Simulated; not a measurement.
Values are calculated unless marked as measured or tabulated.
The platinum ion Pt2+, configuration [Xe] 4f14 5d8.

Code: a radial shooting solver on a logarithmic mesh with Libxc functionals. Model: scalar-relativistic Kohn-Sham, SCAN, spin-polarised, spherical densities, finite nucleus; open shells are filled with parallel spins first (spin-orbit coupling, left out, can overturn this in heavy ions); meta-GGA in the generalised Kohn-Sham scheme; Fermi nuclear charge, rms radius 5.427 fm.

Energy parts (eV):
total: -500999.91
kinetic: 558511.01
electron-nucleus: -1243195.60
Hartree: 193344.52
exchange-correlation: -9659.84

Orbitals (lengths in bohr, moments of r in powers of bohr; <r^-3> diverges for s and p1/2; r(90%) holds 90 % of the orbital's charge):
1s up: occ. 1; eigenvalue (eV) -78514.82; <r^2> 0.0004063; r(90%) 0.0313
1s down: occ. 1; eigenvalue (eV) -78514.81; <r^2> 0.0004063; r(90%) 0.0313
2s up: occ. 1; eigenvalue (eV) -13838.62; <r^2> 0.006198; r(90%) 0.112
2s down: occ. 1; eigenvalue (eV) -13838.52; <r^2> 0.006198; r(90%) 0.112
2p up: occ. 3; eigenvalue (eV) -11994.09; <r^-3> 24250; <r^2> 0.005201; r(90%) 0.106
2p down: occ. 3; eigenvalue (eV) -11993.99; <r^-3> 24250; <r^2> 0.005201; r(90%) 0.106
3s up: occ. 1; eigenvalue (eV) -3279.158; <r^2> 0.03996; r(90%) 0.274
3s down: occ. 1; eigenvalue (eV) -3279.116; <r^2> 0.03996; r(90%) 0.274
3p up: occ. 3; eigenvalue (eV) -2738.823; <r^-3> 5524; <r^2> 0.04103; r(90%) 0.281
3p down: occ. 3; eigenvalue (eV) -2738.769; <r^-3> 5524; <r^2> 0.04102; r(90%) 0.281
3d up: occ. 5; eigenvalue (eV) -2151.322; <r^-3> 689.2; <r^2> 0.03406; r(90%) 0.264
3d down: occ. 5; eigenvalue (eV) -2151.222; <r^-3> 689.2; <r^2> 0.03406; r(90%) 0.264
4s up: occ. 1; eigenvalue (eV) -727.3311; <r^2> 0.1942; r(90%) 0.594
4s down: occ. 1; eigenvalue (eV) -727.1332; <r^2> 0.1942; r(90%) 0.594
4p up: occ. 3; eigenvalue (eV) -549.3140; <r^-3> 1317; <r^2> 0.2215; r(90%) 0.640
4p down: occ. 3; eigenvalue (eV) -549.1347; <r^-3> 1316; <r^2> 0.2215; r(90%) 0.640
4d up: occ. 5; eigenvalue (eV) -332.2186; <r^-3> 143.6; <r^2> 0.2534; r(90%) 0.699
4d down: occ. 5; eigenvalue (eV) -332.0180; <r^-3> 143.6; <r^2> 0.2532; r(90%) 0.699
4f up: occ. 7; eigenvalue (eV) -92.0148; <r^-3> 27.10; <r^2> 0.3253; r(90%) 0.834
4f down: occ. 7; eigenvalue (eV) -91.7544; <r^-3> 27.15; <r^2> 0.3235; r(90%) 0.831
5s up: occ. 1; eigenvalue (eV) -125.5013; <r^2> 1.025; r(90%) 1.37
5s down: occ. 1; eigenvalue (eV) -123.8833; <r^2> 1.015; r(90%) 1.36
5p up: occ. 3; eigenvalue (eV) -79.1489; <r^-3> 213.3; <r^2> 1.372; r(90%) 1.60
5p down: occ. 3; eigenvalue (eV) -77.2355; <r^-3> 216.4; <r^2> 1.365; r(90%) 1.60
5d up: occ. 5; eigenvalue (eV) -26.7956; <r^-3> 13.21; <r^2> 2.774; r(90%) 2.36
5d down: occ. 3; eigenvalue (eV) -25.0694; <r^-3> 13.01; <r^2> 2.851; r(90%) 2.40

The highest occupied level is 5d down at -25.069 eV. The density falls to 0.001 e/bohr^3 at r = 3.54 bohr. Summed over all electrons, <r^2> = 42.18 bohr^2, which gives a Langevin (diamagnetic) susceptibility term of -33.4 x 10^-6 cm^3/mol. The electron density at the nucleus is 2.116e+06 e/bohr^3 (large components only). For comparison, the ionisation energy in NIST's Atomic Spectra Database is 29 eV (theoretical). In exact Kohn-Sham theory the highest level is minus the ionisation energy, but local and semilocal functionals leave it too shallow, through self-interaction and a potential that decays too fast; potentials with the right tail come closer. The spin density at the nucleus is -17.71 e/bohr^3 (1s -0.27, 2s -0.39, 3s -0.02, 4s 2.46, 5s -19.49).

Empty levels of this run are not shown, since the potential may be unsettled where no density lies.

The run behind this took 0.28 s (wall time) on one thread (processor not recorded).
